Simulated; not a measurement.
One group Y is varied and pulled off as a radical: cubic cage (HSiO1.5)7(YSiO1.5). Gas-phase values, no solvent. Each species was relaxed from one start; no search for lower structures was made at this level. Strings in code marks are SMILES.

The numbers are results of an electronic-structure code with PBE0-D3(BJ)/def2-SVP // PBE-D3(BJ)/def2-SVP, not measurements. All candidates: neutral, multiplicity 1.

The HOMO is -8.46 eV and the dipole moment comes out as 1.12 D. The HOMO–LUMO gap comes out as 8.99 eV.

Problem. Identify which member has these values.
(A) cubic cage (HSiO1.5)7(isopropylSiO1.5)
(B) cubic cage (HSiO1.5)7(phenylSiO1.5)
(C) cubic cage (HSiO1.5)7(ethylSiO1.5)
(D) cubic cage (HSiO1.5)7(vinylSiO1.5)

Solution. A, cubic cage (HSiO1.5)7(isopropylSiO1.5). The others give cubic cage (HSiO1.5)7(ethylSiO1.5): -8.84 eV, 1.18 D, 9.35 eV; cubic cage (HSiO1.5)7(phenylSiO1.5): -7.47 eV, 1.38 D, 6.65 eV; cubic cage (HSiO1.5)7(vinylSiO1.5): -8.22 eV, 1.14 D, 7.61 eV
